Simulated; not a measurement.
```yaml
crystal:
  periodic: [false, false, false]
  atoms:
    - {symbol: W, position_ang: [0.473768, -1.108791, 0.084462]}
    - {symbol: W, position_ang: [-1.656791, -2.452628, -0.168789]}
    - {symbol: W, position_ang: [-0.174982, 1.785176, -0.006823]}
    - {symbol: O, position_ang: [1.173180, 2.891096, -0.916584]}
    - {symbol: O, position_ang: [0.291652, 0.301723, -1.206287]}
    - {symbol: O, position_ang: [-0.516080, -2.221481, 1.384093]}
    - {symbol: O, position_ang: [1.902965, -2.268078, -0.402053]}
    - {symbol: O, position_ang: [0.683757, 3.464603, 0.372295]}
    - {symbol: O, position_ang: [-1.858139, 2.128550, -0.223548]}
    - {symbol: O, position_ang: [0.181422, 0.545525, 1.333595]}
    - {symbol: O, position_ang: [2.253923, -1.562536, 0.864070]}
    - {symbol: O, position_ang: [-2.754666, -1.503159, -1.114442]}
basis:
  gaussian: {orbitals: def2-TZVPD, initial_orbitals: start.molden}
total_charge: -1
magnetization: {spin_polarized: true, initial_magnetization: 1}
hamiltonian: {xc: pbe0, dispersion: d4}
scf: {omitted_lower_state_checks: [starts]}
output: {orbitals: {seedname: orbitals}}
```

The file start.molden holds the orbitals of an earlier run on this structure, at another level or in another basis.

```sh
$ dft run in.yaml --threads 4 --pin off --events-out ev --progress --plain --max-ram 6963MiB
```

(1) Does this run fit into the memory that it is given?

Answers

(1) No. It has 489 basis functions, and the program plans for 8 GiB where 7 GiB are given.

Cost: a run of the PBE0-D4/def2-TZVPD single point behind this (12 atoms in its input) lasted 24 s of wall time on 4 threads of Arm Neoverse N1. The host was shared, and the program was a development build.
